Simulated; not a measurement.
```yaml
crystal:
  periodic: [false, false, false]
  atoms:
    - {symbol: C, position_ang: [3.716634, 0.036843, -0.162281]}
    - {symbol: C, position_ang: [3.153844, -1.179917, 0.247493]}
    - {symbol: C, position_ang: [1.704036, -1.050482, 0.265214]}
    - {symbol: C, position_ang: [0.862753, -2.095871, 0.631681]}
    - {symbol: C, position_ang: [-0.547466, -2.136688, 0.701189]}
    - {symbol: C, position_ang: [-1.424213, -1.104182, 0.408000]}
    - {symbol: C, position_ang: [-2.876086, -1.181151, 0.492624]}
    - {symbol: C, position_ang: [-3.413282, 0.021030, 0.130324]}
    - {symbol: C, position_ang: [-2.318841, 0.934386, -0.202980]}
    - {symbol: C, position_ang: [-2.301045, 2.257097, -0.623936]}
    - {symbol: N, position_ang: [-1.138780, 2.913389, -0.879688]}
    - {symbol: C, position_ang: [-0.002631, 2.281770, -0.725004]}
    - {symbol: C, position_ang: [0.125392, 0.900159, -0.291046]}
    - {symbol: C, position_ang: [1.406187, 0.306796, -0.154438]}
    - {symbol: C, position_ang: [2.681383, 0.946041, -0.409656]}
    - {symbol: C, position_ang: [-1.092522, 0.240790, -0.032355]}
    - {symbol: H, position_ang: [4.780989, 0.246273, -0.272021]}
    - {symbol: H, position_ang: [3.694415, -2.089887, 0.515131]}
    - {symbol: H, position_ang: [1.372061, -3.026567, 0.906608]}
    - {symbol: H, position_ang: [-0.988164, -3.086646, 1.020988]}
    - {symbol: H, position_ang: [-3.422316, -2.073855, 0.799412]}
    - {symbol: H, position_ang: [-4.473624, 0.275464, 0.092078]}
    - {symbol: H, position_ang: [-3.223656, 2.831181, -0.769856]}
    - {symbol: H, position_ang: [0.902053, 2.859882, -0.944902]}
    - {symbol: H, position_ang: [2.822880, 1.974197, -0.742558]}
basis:
  gaussian: {orbitals: def2-TZVP, initial_orbitals: start.molden}
total_charge: 1
magnetization: {spin_polarized: true, initial_magnetization: 1}
hamiltonian: {xc: pbe0, dispersion: d4}
scf: {omitted_lower_state_checks: [starts]}
output: {orbitals: {seedname: orbitals}}
```

The file start.molden holds the orbitals of an earlier run on this structure, at another level or in another basis.

```sh
$ dft run in.yaml --threads 6 --pin off --events-out ev --progress --plain --max-ram 7833MiB
```

(1) Does this run fit into the memory that it is given?

Answers

(1) No. It has 550 basis functions, and the program plans for 9 GiB where 8 GiB are given.

Time and hardware: the PBE0-D4/def2-TZVP single point behind this (25 atoms in its input) lasted 5.5 s of wall time on 6 threads of Intel Xeon 6975P-C. The host was shared, so the time is rough. The program was a development build.
